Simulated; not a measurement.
The numbers below are computed, except where a source is named.
The neptunium ion Np54+, 39 electrons, occupied as [Kr] 4d3 (the NIST ground configuration).

Code: a radial shooting solver on a logarithmic mesh with Libxc functionals. Model: Dirac Kohn-Sham, relativistic LDA (MacDonald-Vosko exchange, VWN5 correlation), spin-unpolarised, spherical densities, finite nucleus; open shells fill j = l - 1/2 first; Fermi nuclear charge, rms radius 5.7436 fm.

Energy parts (hartree):
| part | energy |
|---|---|
| total | -26576.0988 |
| kinetic | 33011.4275 |
| electron-nucleus | -64398.4173 |
| Hartree | 5095.2358 |
| exchange-correlation | -284.3448 |

Orbitals (lengths in bohr, moments of r in powers of bohr; <r^-3> diverges for s and p1/2):
[
 {"orbital": "1s1/2", "occ.": "2", "eigenvalue (hartree)": "-4435.787", "<r^4>": "1.889e-07", "<r^-3>": "-", "<r^2>": "0.0002568"},
 {"orbital": "2s1/2", "occ.": "2", "eigenvalue (hartree)": "-919.2852", "<r^4>": "0.00002536", "<r^-3>": "-", "<r^2>": "0.003767"},
 {"orbital": "2p1/2", "occ.": "2", "eigenvalue (hartree)": "-891.8208", "<r^4>": "0.00001443", "<r^-3>": "-", "<r^2>": "0.002587"},
 {"orbital": "2p3/2", "occ.": "4", "eigenvalue (hartree)": "-745.6309", "<r^4>": "0.00002749", "<r^-3>": "36400", "<r^2>": "0.003743"},
 {"orbital": "3s1/2", "occ.": "2", "eigenvalue (hartree)": "-309.0714", "<r^4>": "0.0008544", "<r^-3>": "-", "<r^2>": "0.02380"},
 {"orbital": "3p1/2", "occ.": "2", "eigenvalue (hartree)": "-296.7303", "<r^4>": "0.0007171", "<r^-3>": "-", "<r^2>": "0.02128"},
 {"orbital": "3p3/2", "occ.": "4", "eigenvalue (hartree)": "-261.9268", "<r^4>": "0.001123", "<r^-3>": "9389", "<r^2>": "0.02695"},
 {"orbital": "3d3/2", "occ.": "4", "eigenvalue (hartree)": "-242.6690", "<r^4>": "0.0006939", "<r^-3>": "1677", "<r^2>": "0.02005"},
 {"orbital": "3d5/2", "occ.": "6", "eigenvalue (hartree)": "-235.5331", "<r^4>": "0.0007880", "<r^-3>": "1287", "<r^2>": "0.02153"},
 {"orbital": "4s1/2", "occ.": "2", "eigenvalue (hartree)": "-143.8834", "<r^4>": "0.01254", "<r^-3>": "-", "<r^2>": "0.09486"},
 {"orbital": "4p1/2", "occ.": "2", "eigenvalue (hartree)": "-138.3587", "<r^4>": "0.01208", "<r^-3>": "-", "<r^2>": "0.09225"},
 {"orbital": "4p3/2", "occ.": "4", "eigenvalue (hartree)": "-126.8410", "<r^4>": "0.01688", "<r^-3>": "3226", "<r^2>": "0.1096"},
 {"orbital": "4d3/2", "occ.": "3", "eigenvalue (hartree)": "-118.3793", "<r^4>": "0.01499", "<r^-3>": "574.5", "<r^2>": "0.1013"},
 {"orbital": "4d5/2", "occ.": "0", "eigenvalue (hartree)": "-116.0141", "<r^4>": "0.01633", "<r^-3>": "434.3", "<r^2>": "0.1059"}
]

The highest occupied level is 4d3/2 at -3221.3 eV. Summed over all electrons, <r^2> = 1.552 bohr^2, which gives a Langevin (diamagnetic) susceptibility term of -1.23 x 10^-6 cm^3/mol. The density falls to 0.001 e/bohr^3 at r = 0.82 bohr. For comparison, the ionisation energy in NIST's Atomic Spectra Database is 3255 eV (theoretical). In exact Kohn-Sham theory the highest level is minus the ionisation energy; the functional's error, spin-orbit coupling or QED terms that a run lacks, the filling of open shells and the uncertainty of a tabulated value can all part the two.

Beside tabulated values, note that spin-unpolarised runs miss the spin-polarisation part of the exchange energy of open shells.

The calculation behind this needed 0.08 s of wall time on one thread (processor not recorded).
